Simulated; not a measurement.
The calcium ion Ca2+, 18 electrons, occupied as [Ar].

Calculated with a radial shooting solver on a logarithmic mesh with Libxc functionals: non-relativistic Kohn-Sham, PBEsol, spin-unpolarised, spherical densities, point nucleus.

Energy parts (eV):
total: -18390.612
kinetic: 18370.503
electron-nucleus: -43293.330
Hartree: 7474.087
exchange-correlation: -941.872

Orbitals (lengths in bohr, moments of r in powers of bohr; r(max) is where P^2 peaks; r(90%) holds 90 % of the orbital's charge):
| orbital | occ. | eigenvalue (eV) | <r^4> | r(max) | r(90%) | <r> |
|---|---|---|---|---|---|---|
| 1s | 2 | -3938.112 | 0.0001663 | 0.05085 | 0.138 | 0.07744 |
| 2s | 2 | -425.4404 | 0.04514 | 0.3025 | 0.571 | 0.3672 |
| 2p | 6 | -349.5655 | 0.03724 | 0.2475 | 0.542 | 0.3289 |
| 3s | 2 | -61.6293 | 3.868 | 0.9985 | 1.74 | 1.159 |
| 3p | 6 | -42.9846 | 6.013 | 1.048 | 1.94 | 1.259 |
| 3d | 0 | -15.9913 | 30.67 | 1.209 | 2.90 | 1.721 |

The highest occupied level is 3p at -42.985 eV. Virial ratio -V/T = 2.00109. For comparison, the ionisation energy in NIST's Atomic Spectra Database is 50.913 eV (measured). In exact Kohn-Sham theory the highest level is minus the ionisation energy, but local and semilocal functionals leave it too shallow, through self-interaction and a potential that decays too fast; potentials with the right tail come closer. Summed over all electrons, <r^2> = 15.41 bohr^2, which gives a Langevin (diamagnetic) susceptibility term of -12.2 x 10^-6 cm^3/mol.

The calculation behind this took 0.06 s of wall time on one thread (processor not recorded).
